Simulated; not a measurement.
Results of a calculation; reference values are marked as such.
All-electron atom: Lr8+ in [Rn] 5f9 (the NIST ground configuration).

Level of theory: scalar-relativistic Kohn-Sham, r2SCAN, spin-polarised, spherical densities, finite nucleus; open shells are filled with parallel spins first (spin-orbit coupling, left out, can overturn this in heavy ions); meta-GGA in the generalised Kohn-Sham scheme; Fermi nuclear charge, rms radius 5.95 fm (estimated from 0.836 A^(1/3) + 0.57 fm) (a radial shooting solver on a logarithmic mesh with Libxc functionals).

Energy parts (eV):
part                       energy
total                 -1019873.85
kinetic                1268066.32
electron-nucleus      -2632484.75
Hartree                 360237.41
exchange-correlation    -15692.82

Orbitals (lengths in bohr, moments of r in powers of bohr):
| orbital | occ. | eigenvalue (eV) | <r> |
|---|---|---|---|
| 1s up | 1 | -154042.8 | 0.01142 |
| 1s down | 1 | -154042.8 | 0.01142 |
| 2s up | 1 | -30291.90 | 0.04789 |
| 2s down | 1 | -30291.89 | 0.04789 |
| 2p up | 3 | -24017.85 | 0.04633 |
| 2p down | 3 | -24017.83 | 0.04633 |
| 3s up | 1 | -8034.357 | 0.1240 |
| 3s down | 1 | -8032.886 | 0.1240 |
| 3p up | 3 | -6331.374 | 0.1311 |
| 3p down | 3 | -6329.774 | 0.1311 |
| 3d up | 5 | -5103.607 | 0.1202 |
| 3d down | 5 | -5102.369 | 0.1202 |
| 4s up | 1 | -2284.961 | 0.2656 |
| 4s down | 1 | -2284.316 | 0.2657 |
| 4p up | 3 | -1729.870 | 0.2912 |
| 4p down | 3 | -1729.513 | 0.2913 |
| 4d up | 5 | -1259.637 | 0.3009 |
| 4d down | 5 | -1259.138 | 0.3009 |
| 4f up | 7 | -794.7073 | 0.2895 |
| 4f down | 7 | -793.5197 | 0.2895 |
| 5s up | 1 | -640.2551 | 0.5361 |
| 5s down | 1 | -636.4580 | 0.5346 |
| 5p up | 3 | -461.0850 | 0.6078 |
| 5p down | 3 | -456.0119 | 0.6063 |
| 5d up | 5 | -295.4717 | 0.6905 |
| 5d down | 5 | -289.7992 | 0.6899 |
| 5f up | 7 | -139.6535 | 0.8595 |
| 5f down | 2 | -134.3112 | 0.8678 |
| 6s up | 1 | -191.8191 | 1.096 |
| 6s down | 1 | -188.2659 | 1.107 |
| 6p up | 3 | -141.0845 | 1.298 |
| 6p down | 3 | -138.8713 | 1.311 |

The highest occupied level is 5f down at -134.31 eV. Spin moment in Bohr magnetons: 5. Summed over all electrons, <r^2> = 33.78 bohr^2, which gives a Langevin (diamagnetic) susceptibility term of -26.8 x 10^-6 cm^3/mol. The spin density at the nucleus is -21.6 e/bohr^3 (1s 0.2, 2s -4.6, 3s -74.5, 4s 94.3, 5s -230.6, 6s 193.6). For comparison, the ionisation energy in NIST's Atomic Spectra Database is 143 eV (theoretical). In exact Kohn-Sham theory the highest level is minus the ionisation energy, but local and semilocal functionals leave it too shallow, through self-interaction and a potential that decays too fast; potentials with the right tail come closer. The electron density at the nucleus is 1.781e+07 e/bohr^3 (large components only).

The calculation behind this needed 0.24 s on one thread (processor not recorded).
